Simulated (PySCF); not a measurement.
Several molecules and their computed UV-vis stick spectra, shuffled. Computed with PySCF, TDDFT PBE0/def2-SVPD, vertical, gas phase, core orbitals frozen in the response. Geometries: GFN2-xTB; one conformer of each isolated species. Triplets are in the Tamm–Dancoff approximation.

A. `CC(C)(N)C(F)=C(F)F`
B. `C#Cc1cccc(C#N)c1`
C. `[SiH2]1[C@@H]([Si@@H](C1)C=C)C`
D. `C=CCC1[SiH2]C[SiH2]1`

Lowest singlet levels (six at most, fewer where fewer were computed) with oscillator strengths:

1. 6.44 eV (f 0.022); 6.59 eV (f 0.009); 6.68 eV (f 0.016); 6.96 eV (f 0.002); 7.30 eV (f 0.001); 7.47 eV (f 0.018); T1 4.57 eV
2. 5.41 eV (f 0.027); 5.95 eV (f 0.100); 6.05 eV (f 0.020); 6.46 eV (f 0.010); 6.54 eV (f 0.002); 6.73 eV (f 0.021); T1 4.11 eV
3. 6.09 eV (f 0.024); 6.31 eV (f 0.044); 6.70 eV (f 0.032); 6.79 eV (f 0.009); 6.84 eV (f 0.012); 6.90 eV (f 0.041); T1 4.45 eV
4. 4.74 eV (f 0.019); 5.18 eV (f 0.190); 5.32 eV (f 0.000); 5.81 eV (f 0.586); 5.91 eV (f 0.000); 6.07 eV (f 0.161); T1 3.43 eV

Question: Which spectrum belongs to which structure?

Answer: 1 = A, 2 = C, 3 = D, 4 = B.
- A: S1 at 6.44 eV, HOMO→LUMO (78%), HOMO→LUMO+1 (16%); Löwdin shares by element: HOMO nitrogen 64%, carbon 17% or more, hydrogen 6% or more; LUMO carbon 34% or more, hydrogen 8% or more (atoms not listed hold the other 58%); HOMO -7.32 and LUMO 0.38 eV.
- B: S1 at 4.74 eV, HOMO→LUMO (39%), HOMO→LUMO+1 (31%), HOMO-1→LUMO (22%); Löwdin shares by element: HOMO carbon 67% or more (atoms not listed hold the other 33%); LUMO carbon 59% or more (atoms not listed hold the other 41%); HOMO -7.52 and LUMO -1.91 eV; point group Cs, 2 of its 6 listed states under f = 0.0005.
- C: S1 at 5.41 eV, HOMO→LUMO (84%), HOMO-1→LUMO (12%); Löwdin shares by element: HOMO carbon 41% or more, silicon 24% (atoms not listed hold the other 35%); LUMO carbon 58% or more, silicon 14% or more (atoms not listed hold the other 29%); HOMO -7.32 and LUMO -0.79 eV.
- D: S1 at 6.09 eV, HOMO-1→LUMO (76%), HOMO→LUMO (18%); Löwdin shares by element: HOMO carbon 71% or more, silicon 6% or more (atoms not listed hold the other 23%); LUMO silicon 32%, carbon 18% or more (atoms not listed hold the other 50%); HOMO -7.36 and LUMO -0.19 eV.

Timing: 4 timed runs behind this (TDDFT PBE0/def2-SVPD; inputs of 15 to 19 atoms) took 49 s to 2.1 min of wall time each, on one thread of various Arm Neoverse and Intel Xeon processors (where recorded). Some hosts were shared with other jobs.
